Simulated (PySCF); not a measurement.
AlH₂Cl, SMILES [Cl][AlH2]. Atoms are numbered in the order given.

```xyz
4

Al     0.0000     0.0000     1.0735
H      0.0000    -1.3914     1.7993
H      0.0000     1.3914     1.7993
Cl     0.0000     0.0000    -1.0326
```

Geometry: B3LYP-D3(BJ)/def2-TZVP.

Calculation: B3LYP/def2-TZVPD in PySCF.

Mulliken values depend strongly on the basis, most of all with diffuse functions as here. Atomic charges (e):

```json
[
 {"atom": "Al1", "IAO": "0.80", "meta-Löwdin": "0.63", "Mulliken": "0.38"},
 {"atom": "H2", "IAO": "-0.22", "meta-Löwdin": "-0.15", "Mulliken": "-0.08"},
 {"atom": "H3", "IAO": "-0.22", "meta-Löwdin": "-0.15", "Mulliken": "-0.08"},
 {"atom": "Cl4", "IAO": "-0.37", "meta-Löwdin": "-0.34", "Mulliken": "-0.22"}
]
```
